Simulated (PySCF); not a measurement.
Job file and geometry (Å, from GFN2-xTB) of an NMR shielding run on `BrC[SiH2]CO[SiH3]`, C₂H₉BrOSi₂, GIAO PBE0/pcSseg-1 NMR shielding, non-relativistic, gas phase in PySCF; density fitting, a coarse starting grid and PySCF grid level 2 are the driver's defaults:

```
$ OMP_NUM_THREADS=1 python probes_run.py task.json out

{"job": {"kind": "nmr", "xc": "PBE0", "basis": "pcSseg-1"}, "charge": 0, "multiplicity": 1}
Si     2.773071    -0.011533     0.182402
O      1.633710    -0.085000    -0.960966
C      0.326499    -0.588949    -0.917177
Si    -0.833530     0.523723     0.113179
C     -2.626324    -0.030327    -0.240418
Br    -3.812463     1.101356     0.813349
H      3.848636     0.552074    -0.614059
H      3.071716    -1.342852     0.720114
H      2.352045     0.840863     1.298938
H      0.341775    -1.611275    -0.520695
H     -0.013070    -0.656311    -1.956882
H     -0.698213     1.925395    -0.286168
H     -0.596179     0.344577     1.548810
H     -2.840304    -1.052179     0.061846
H     -2.931784     0.098427    -1.275496
```

Q: Write the output of this run.

A: 
```
coarse grid: 57944 points
cycle   1  E = -3308.8731080058  dE = -8.198e-01  |g| = 9.387e-01  |ddm| = 3.482e+00
cycle   2  E = -3308.7401251466  dE =  1.330e-01  |g| = 1.121e+00  |ddm| = 1.441e+00
cycle   3  E = -3308.9471639147  dE = -2.070e-01  |g| = 2.754e-01  |ddm| = 1.168e+00
cycle   4  E = -3308.9598867781  dE = -1.272e-02  |g| = 3.896e-02  |ddm| = 1.889e-01
cycle   5  E = -3308.9599745661  dE = -8.779e-05  |g| = 1.457e-02  |ddm| = 3.275e-02
cycle   6  E = -3308.9600169465  dE = -4.238e-05  |g| = 4.575e-03  |ddm| = 1.729e-02
cycle   7  E = -3308.9600227814  dE = -5.835e-06  |g| = 7.904e-04  |ddm| = 4.543e-03
final grid: 118904 points
cycle   8  E = -3308.9600242477  dE = -9.310e-09  |g| = 8.787e-04  |ddm| = 1.880e-03
cycle   9  E = -3308.9600241548  dE =  9.297e-08  |g| = 1.059e-03  |ddm| = 1.555e-03
cycle  10  E = -3308.9600243940  dE = -2.392e-07  |g| = 1.471e-04  |ddm| = 8.491e-04
cycle  11  E = -3308.9600243982  dE = -4.228e-09  |g| = 1.104e-05  |ddm| = 1.317e-04
cycle  12  E = -3308.9600243982  dE = -1.364e-11  |g| = 4.023e-06  |ddm| = 1.455e-05
converged SCF energy = -3308.9600243982

GIAO shielding tensors (ppm)
atom      isotropic    diamagn.    paramagn.     s11        s22        s33       span
  0 Si     386.659     879.870    -493.211    337.552    350.541    471.883    134.331
  1 O      352.245     394.771     -42.526    288.271    377.569    390.896    102.625
  2 C      131.368     250.608    -119.240     95.984    109.892    188.230     92.246
  3 Si     389.632     880.048    -490.416    358.476    383.361    427.060     68.584
  4 C      168.889     251.729     -82.841    151.485    154.698    200.483     48.999
  5 Br    2451.269    3120.433    -669.164   2110.232   2172.556   3071.019    960.787
  6 H       26.925      28.924      -1.999     23.133     25.055     32.588      9.455
  7 H       26.841      29.336      -2.494     24.024     24.759     31.741      7.717
  8 H       26.694      29.894      -3.200     22.891     26.322     30.867      7.976
  9 H       27.971      31.809      -3.838     23.262     28.487     32.165      8.903
 10 H       27.684      30.590      -2.906     22.460     28.306     32.287      9.828
 11 H       27.365      29.402      -2.037     23.278     27.640     31.178      7.900
 12 H       27.172      29.887      -2.715     22.715     27.904     30.896      8.180
 13 H       29.269      29.917      -0.648     22.002     28.582     37.223     15.221
 14 H       29.172      29.379      -0.207     21.846     28.411     37.260     15.414
```

Relativistic effects, spin–orbit coupling among them, are left out; they matter for Br and for the light atoms bonded to it.

Size and cost of the density-fitted run: 185 basis functions, 53 s wall time on 1 thread of an Arm Neoverse N1, shared host; peak memory 0.87 GiB.
